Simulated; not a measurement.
The numbers below are computed, except where a source is named.
Problem. Am3+, 92 electrons, occupied as [Rn] 5f6. Code: a radial shooting solver on a logarithmic mesh with Libxc functionals. Model: Dirac Kohn-Sham, BLYP, spin-unpolarised, spherical densities, point nucleus; open shells fill j = l - 1/2 first. Some entries of the table are withheld. Estimate them.

orbital,occ.,eigenvalue (hartree),<r> (bohr),<r^2> (bohr^2)
1s1/2,2,-4607.401,0.01299,0.0002382
2s1/2,2,-871.8116,0.05371,0.003492
2p1/2,2,-841.2523,0.04332,0.002390
2p3/2,4,-675.8771,0.05398,0.003553
3s1/2,2,-223.0231,0.1401,0.02262
3p1/2,2,-209.1904,0.1314,0.02027
3p3/2,4,-170.7597,0.1505,0.02635
3d3/2,4,-149.2513,0.1295,0.01969
3d5/2,6,-141.6058,0.1351,0.02130
4s1/2,2,-58.58312,0.3036,0.1042
4p1/2,2,-52.30394,0.3015,0.1036
4p3/2,4,-42.12092,0.3388,0.1304
4d3/2,4,-32.24549,0.3342,0.1287
4d5/2,6,-30.39512,0.3452,0.1370
4f5/2,6,-17.39550,0.3314,0.1282
4f7/2,8,-16.90003,0.3367,0.1322
5s1/2,2,-13.92329,0.6263,0.4386
5p1/2,2,-11.42886,0.6491,0.4733
5p3/2,4,-8.92093,0.7288,0.5963
5d3/2,4,-5.28881,(1),0.7417
5d5/2,6,-4.91528,(2),0.7936
6s1/2,2,-2.82633,1.373,2.104
6p1/2,2,-2.08998,1.524,2.607
6p3/2,4,-1.67316,1.754,3.449
5f5/2,6,-1.08227,1.240,1.865
5f7/2,0,-1.03589,1.274,1.972
6d3/2,0,-0.86029,2.420,6.641
7s1/2,0,-0.84952,3.151,10.99
6d5/2,0,-0.82666,2.512,7.145

Solution. 
(1) 5d3/2 <r> (bohr): 0.8081
(2) 5d5/2 <r> (bohr): 0.8359

Run time: the run behind this took 0.3 s of wall time on one thread (processor not recorded).
